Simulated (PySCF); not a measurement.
B(H)(Me)2(SH2) (C2H9BS), SMILES CBC.S (of its parts, which are bonded in the computed structure), neutral, multiplicity 1. Coordinates come from a PBE-D3(BJ)/def2-SVP optimisation. The structure was generated by enumeration; whether it is a known compound was not checked.

Computed with PBE-D3(BJ)/def2-SVP (PySCF).

Harmonic wavenumbers (cm⁻¹): 160, 195, 207, 209, 230, 291, 301, 531, 541, 736, 741, 753, 859, 954, 995, 1005, 1116, 1147, 1266, 1268, 1390, 1392, 1403, 1408, 2384, 2563, 2601, 2939, 2945, 3018, 3023, 3028, 3038. Rotational constants (GHz): 6.559, 3.777, 2.675; symmetry number 1.

Work out the zero-point energy and the ideal-gas rigid-rotor harmonic-oscillator thermochemistry at 298.15 K and 1 atm.

ZPE = ½ Σ hcν = ½ × 44640 cm⁻¹ = 267.01 kJ/mol. H − E(el) = 289.06 kJ/mol. Entropy in J/(mol K): translation 162.75, rotation 108.73, vibration 67.90, total 339.38. G − E(el) = 187.87 kJ/mol. Cp = 117.56 J/(mol K).
